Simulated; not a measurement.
Pu39+, configuration [Kr] 4d10 4f9 (the NIST ground configuration).

All-electron calculation, Dirac Kohn-Sham, exchange-only PBE, spin-unpolarised, spherical densities, finite nucleus; open shells fill j = l - 1/2 first; Fermi nuclear charge, rms radius 5.8948 fm. Program: a radial shooting solver on a logarithmic mesh with Libxc functionals.

Energy parts (eV):
total: -784278.31
kinetic: 974884.71
electron-nucleus: -1953198.55
Hartree: 205882.07
exchange: -11846.55

Orbitals (lengths in bohr, moments of r in powers of bohr; <r^-3> diverges for s and p1/2):
orbital,occ.,eigenvalue (eV),<r^-3>,<r^2>,<r>,<1/r>,small-component weight
1s1/2,2,-123347.3,-,0.0002466,0.01323,127.3,1.34e-01
2s1/2,2,-24409.85,-,0.003616,0.05468,32.35,3.17e-02
2p1/2,2,-23636.51,-,0.002475,0.04411,32.35,3.19e-02
2p3/2,4,-19372.24,38250,0.003636,0.05461,23.37,2.67e-02
3s1/2,2,-7265.382,-,0.02327,0.1421,11.79,1.10e-02
3p1/2,2,-6908.938,-,0.02082,0.1332,11.70,1.09e-02
3p3/2,4,-5914.054,9659,0.02680,0.1518,9.329,9.44e-03
3d3/2,4,-5346.631,1723,0.02002,0.1307,9.227,9.32e-03
3d5/2,6,-5146.613,1309,0.02160,0.1361,8.758,8.95e-03
4s1/2,2,-2846.166,-,0.1023,0.3010,5.213,4.26e-03
4p1/2,2,-2683.283,-,0.1008,0.2976,5.119,4.18e-03
4p3/2,4,-2400.180,2818,0.1235,0.3301,4.313,3.64e-03
4d3/2,4,-2141.001,485.6,0.1186,0.3215,4.164,3.45e-03
4d5/2,6,-2086.849,361.6,0.1251,0.3306,4.004,3.32e-03
4f5/2,6,-1755.063,95.24,0.1079,0.3070,3.797,3.02e-03
4f7/2,3,-1739.488,89.31,0.1106,0.3110,3.738,2.97e-03

The highest occupied level is 4f7/2 at -1739.5 eV. The electron density at the nucleus is 7.229e+06 e/bohr^3. For comparison, the ionisation energy in NIST's Atomic Spectra Database is 1740 eV (theoretical). In exact Kohn-Sham theory the highest level is minus the ionisation energy; the functional's error, spin-orbit coupling or QED terms that a run lacks, the filling of open shells and the uncertainty of a tabulated value can all part the two. The density falls to 0.001 e/bohr^3 at r = 0.99 bohr. Summed over all electrons, <r^2> = 3.537 bohr^2, which gives a Langevin (diamagnetic) susceptibility term of -2.8 x 10^-6 cm^3/mol.

Beside tabulated values, note that spin-unpolarised runs miss the spin-polarisation part of the exchange energy of open shells.

Run time: the run behind this took 0.15 s on one thread (processor not recorded).
